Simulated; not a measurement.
All-electron atom: Fe+ in [Ar] 3d7 (not the ground configuration). Method: scalar-relativistic Kohn-Sham, SCAN, spin-unpolarised, spherical densities, finite nucleus; meta-GGA in the generalised Kohn-Sham scheme; Fermi nuclear charge, rms radius 3.7377 fm; computed with a radial shooting solver on a logarithmic mesh with Libxc functionals.

Unscreened Slater integrals over Kohn-Sham orbitals (eV).

\begin{tabular}{lr}
integral & value \\ \hline
F0(3d,3d) & 21.323 \\
F2(3d,3d) & 9.4462 \\
F4(3d,3d) & 5.8017 \\
F0(3d,3p) & 24.324 \\
F2(3d,3p) & 11.126 \\
G1(3d,3p) & 13.787 \\
G3(3d,3p) & 8.2556 \\
F0(3d,3s) & 24.914 \\
G2(3d,3s) & 10.349 \\
F0(3d,2p) & 31.009 \\
F2(3d,2p) & 5.3506 \\
G1(3d,2p) & 3.8258 \\
G3(3d,2p) & 2.1682 \\
F0(3p,3p) & 28.432 \\
F2(3p,3p) & 14.205 \\
F0(3p,3s) & 29.227 \\
G1(3p,3s) & 19.370 \\
F0(3p,2p) & 38.749 \\
F2(3p,2p) & 7.5364 \\
G0(3p,2p) & 2.9122 \\
G2(3p,2p) & 3.0433 \\
F0(3s,3s) & 30.099 \\
F0(3s,2p) & 40.094 \\
G1(3s,2p) & 3.2214 \\
F0(2p,2p) & 105.65 \\
F2(2p,2p) & 49.751 \\
\end{tabular}

Derived for the open shells (J is the average intra-shell exchange parameter used in DFT+U). 3d: Racah B = F2/49 - 5 F4/441 = 0.1270 eV, C = 35 F4/441 = 0.4605 eV, C/B = 3.63, F4/F2 = 0.614, J = (F2 + F4)/14 = 1.089 eV.

The calculation behind this needed 0.09 s of wall time on one thread (processor not recorded).
